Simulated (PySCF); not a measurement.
**Structure from NMR data**

An unknown has the formula C4H9NOSi2. Its calculated NMR data are:

$^{1}$H NMR (500 MHz, computed): δ 5.09 (q, 1H), 3.52 (d, 3H), 2.31 (s, 3H), 0.58 (br s, 2H).

$^{13}$C{$^{1}$H} NMR (computed): δ 188.2 (C), 108.5 (C), 104.7 (C), 36.7 (CH3).

- structure optimised with GFN2-xTB
- PBE0/pcSseg-1 with gauge-including orbitals
- code: PySCF 2.14
- one averaged value for each set of equivalent atoms, no relativistic terms, one conformer, no solvent model

Scale: $^{1}$H (31.72 ppm) and $^{13}$C (186.93 ppm) against TMS (reference shieldings calculated alike).

Task: Which candidate is it?
A. [H]/N=C\[C@@]1([SiH3])C=CO[SiH2]1
B. CC(=O)C#C[Si@H](N)[SiH3]
C. N#C[C@H]1CC[SiH2]O[SiH2]1
D. [SiH3][SiH2]Cc1ncco1
E. N#C[C@H]1C[Si@@H](O[SiH3])C1
F. O=CC#CCN([SiH3])[SiH3]

Result: B. 

1. Rings plus π bonds: 3 (no ring in the answer).
2. 4 carbon signals for 4 carbons: no two carbons are equivalent.
3. Carbon types of the structure: 3 × C, 1 × CH3, leaving 6 H on heteroatoms.
4. δC 188.2: carbonyl carbon of an ynone.
5. δC 108.5, 104.7: alkyne carbon.
6. δC 36.7: methyl carbon α to a carbonyl; α to the electron-withdrawing carbonyl group.
7. δH 2.31: hydrogen on a methyl carbon α to a carbonyl; α to C=O.
8. δH 0.58: hydrogen on a nitrogen bonded to Si; exchangeable; this is the value without hydrogen bonding to other molecules.

The others: N#C[C@H]1C[Si@@H](O[SiH3])C1 would give 3 carbon signals, not 4; [SiH3][SiH2]Cc1ncco1 would give 5 signals for carbon-bound and other non-exchanging H, not 3; N#C[C@H]1CC[SiH2]O[SiH2]1 would give 9 signals for carbon-bound and other non-exchanging H, not 3; [H]/N=C\[C@@]1([SiH3])C=CO[SiH2]1 would give 6 signals for carbon-bound and other non-exchanging H, not 3; O=CC#CCN([SiH3])[SiH3] has carbons computed at 180.4, 103.8, 90.8, 42.6, with a different DEPT pattern.

The OH or NH signal is concentration- and solvent-dependent in practice; the value given is the gas-phase one. Shifts are as computed. Against solution values, carbons near 30 ppm lie about +3 ppm off and those near 130 ppm about +5 ppm. Of 1309 compounds with measured shifts, 239 miss one by over three times the rms of a fit or turn the order of signals round; such compounds aren't used in these exercises. Multiplicities follow the n + 1 count of equivalent neighbours, as no J values were calculated; m marks all less simple cases, F and P coupling included.

Cost: 6 timed runs behind this (PBE0/pcSseg-1 NMR shielding; inputs of 17 atoms) took 18 s to 1.9 min of wall time each (median 50 s), on one thread of various AMD EPYC, Arm Neoverse and Intel Xeon processors. The hosts were shared, so the times are rough.
